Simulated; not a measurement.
Question: Neutral actinium: order these configurations by energy. All-electron calculation, Dirac Kohn-Sham, BLYP, spin-unpolarised, spherical densities, finite nucleus; Fermi nuclear charge, rms radius of each element as measured or else 0.836 A^(1/3) + 0.57 fm. Program: a radial shooting solver on a logarithmic mesh with Libxc functionals. Sub-shells are occupied by j as written (lower j first in brackets). [Rn] 6d(3/2: 1, 5/2: 0) 7s1 7p(1/2: 1, 3/2: 0); [Rn] 6d(3/2: 1, 5/2: 0) 7s2; [Rn] 6d(3/2: 2, 5/2: 0) 7s1; [Rn] 7s2 7p(1/2: 1, 3/2: 0).

Answer: From the lowest, in eV above it: [Rn] 6d(3/2: 1, 5/2: 0) 7s2 0.000; [Rn] 7s2 7p(1/2: 1, 3/2: 0) 1.167; [Rn] 6d(3/2: 2, 5/2: 0) 7s1 1.587; [Rn] 6d(3/2: 1, 5/2: 0) 7s1 7p(1/2: 1, 3/2: 0) 2.407.

Run times: 4 timed runs behind this needed 0.21 to 3.9 s of wall time each, on one thread (processor not recorded).
